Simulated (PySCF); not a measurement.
Assigning NMR signals

Molfile (atoms numbered from 1):
```
C9H8F2
     RDKit          3D

 19 19  0  0  0  0  0  0  0  0999 V2000
    3.4028   -0.4551   -0.3579 F   0  0  0  0  0  0  0  0  0  0  0  0
    2.4566   -0.2508    0.6013 C   0  0  0  0  0  0  0  0  0  0  0  0
    2.9397    0.7350    1.3935 F   0  0  0  0  0  0  0  0  0  0  0  0
    1.1250    0.0963   -0.0184 C   0  0  0  0  0  0  0  0  0  0  0  0
    0.5823    1.3005    0.1341 C   0  0  0  0  0  0  0  0  0  0  0  0
   -0.6814    1.7413   -0.4564 C   0  0  0  0  0  0  0  0  0  0  0  0
   -1.8630    1.1645   -0.2697 C   0  0  0  0  0  0  0  0  0  0  0  0
   -2.1202   -0.0244    0.5471 C   0  0  0  0  0  0  0  0  0  0  0  0
   -1.5683   -1.2194    0.3731 C   0  0  0  0  0  0  0  0  0  0  0  0
   -0.6018   -1.5657   -0.6725 C   0  0  0  0  0  0  0  0  0  0  0  0
    0.5784   -0.9893   -0.8537 C   0  0  0  0  0  0  0  0  0  0  0  0
    2.4072   -1.1726    1.2063 H   0  0  0  0  0  0  0  0  0  0  0  0
    1.1109    2.0561    0.7037 H   0  0  0  0  0  0  0  0  0  0  0  0
   -0.6177    2.6641   -1.0204 H   0  0  0  0  0  0  0  0  0  0  0  0
   -2.7512    1.6244   -0.6879 H   0  0  0  0  0  0  0  0  0  0  0  0
   -2.8842    0.1048    1.3053 H   0  0  0  0  0  0  0  0  0  0  0  0
   -1.8876   -2.0525    0.9884 H   0  0  0  0  0  0  0  0  0  0  0  0
   -0.8896   -2.3995   -1.3021 H   0  0  0  0  0  0  0  0  0  0  0  0
    1.2525   -1.3487   -1.6214 H   0  0  0  0  0  0  0  0  0  0  0  0
  1  2  1  0
  2  3  1  0
  2  4  1  0
  4  5  2  0
  5  6  1  0
  6  7  2  0
  7  8  1  0
  8  9  2  0
  9 10  1  0
 10 11  2  0
 11  4  1  0
  2 12  1  0
  5 13  1  0
  6 14  1  0
  7 15  1  0
  8 16  1  0
  9 17  1  0
 10 18  1  0
 11 19  1  0
M  END
```

Theory: geometry: GFN2-xTB, GIAO PBE0/pcSseg-1 shieldings, in PySCF (rapidly exchanging positions averaged, non-relativistic, single conformer, gas phase).

Scale: 13C (186.93 ppm), 1H (31.72 ppm) vs TMS (reference shieldings calculated alike).

Task: Assign these signals to the numbered atoms. 13C{1H} NMR (computed): δ 146.6, 144.8, 141.4, 141.3, 141.1, 140.5, 140.0, 138.9, 120.3.

Result: 
146.6 → C4, fully substituted alkene carbon: an sp2 carbon of a C=C bond
144.8 → C10, alkene CH: the olefinic region
141.4 → C7, alkene CH
141.3 → C8, alkene CH
141.1 → C9, alkene CH
140.5 → C5, alkene CH
140.0 → C6, alkene CH
138.9 → C11, alkene CH
120.3 → C2, allylic sp3 CH bonded to 2 F: 2 electronegative neighbours deshield it

C4 and C10; C7 and C8; C8 and C9; C9 and C5; C5 and C6; C6 and C11 lie closer than the usual error of such a calculation, so a measured spectrum could show them in the other order.

Task: Assign these signals to the numbered atoms. 1H NMR (500 MHz, computed): δ 6.70 (m, 1H), 6.39 (m, 1H), 6.31 (m, 1H), 6.30 (m, 1H), 6.24 (m, 1H), 6.23 (m, 1H), 6.23 (m, 1H), 6.19 (m, 1H).

Result: 
6.70 → H13, hydrogen on an alkene CH: olefinic region
6.39 → H18, hydrogen on an alkene CH
6.31 → H12, hydrogen on an allylic sp3 CH bonded to 2 F: its carbon carries F, which withdraws density
6.30 → H14, hydrogen on an alkene CH: attached to an sp2 carbon and in the plane of the double bond
6.24 → H19, hydrogen on an alkene CH
6.23 → H15, hydrogen on an alkene CH
6.23 → H17, hydrogen on an alkene CH
6.19 → H16, hydrogen on an alkene CH

H18 and H12; H12 and H14; H14 and H19; H19 and H15; H15 and H17; H17 and H16 lie closer than the usual error of such a calculation, so a measured spectrum could show them in the other order.

Splittings by 19F in the carbon and heteronuclear signals aren't shown, as no couplings were computed. Shifts are as computed. Against solution values, carbons near 30 ppm lie about +3 ppm off and those near 130 ppm about +5 ppm. Of 1211 compounds with measured shifts, 218 miss one by over three times the rms of a fit or turn the order of signals round; such compounds aren't used in these exercises. Multiplicities follow the n + 1 count of equivalent neighbours, as no J values were calculated; m marks all less simple cases, F and P coupling included.

The PBE0/pcSseg-1 NMR shielding run behind this (19 atoms in its input) needed 45 s of wall time on one thread of AMD EPYC 7R43, with a peak memory of 1 GiB. The host was shared with other jobs.
